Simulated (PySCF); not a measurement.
1-chlorobutane (C4H9Cl), SMILES C(Cl)CCC. Heavy atoms are numbered as in [CH3:1][CH2:2][CH2:3][CH2:4][Cl:5]. Hydrogens are named by the atom that carries them.

The structure is a stationary point at PBE-D3(BJ)/def2-SVP. Other conformers were not sampled.

These are PySCF with PBE/def2-TZVP values and carry that method's errors.

ESP charges are fitted to the potential on shells at 1.4 to 2.0 van der Waals radii. Atomic charges (e), one atom of each kind:

```csv
atom,meta-Löwdin,Mulliken,ESP fit,IAO
C1 (CH3),-0.34,-0.34,-0.53,-0.42
C2 (CH2),-0.19,-0.19,0.23,-0.25
C3 (CH2),-0.19,-0.18,0.05,-0.25
C4 (CH2),-0.16,-0.12,-0.37,-0.23
Cl5,-0.14,-0.17,-0.15,-0.12
H on C1,0.11,0.11,0.12,0.13
H on C2,0.11,0.11,0.00,0.14
H on C3,0.11,0.10,0.05,0.14
H on C4,0.13,0.14,0.17,0.16
```

Computed Mayer and Wiberg (Löwdin basis) orders of the bonds:
```tsv
bond	Mayer	Wiberg
C1–C2	1.01	1.30
C2–C3	1.02	1.23
C3–C4	1.02	1.30
C4–Cl5	1.06	1.58
```
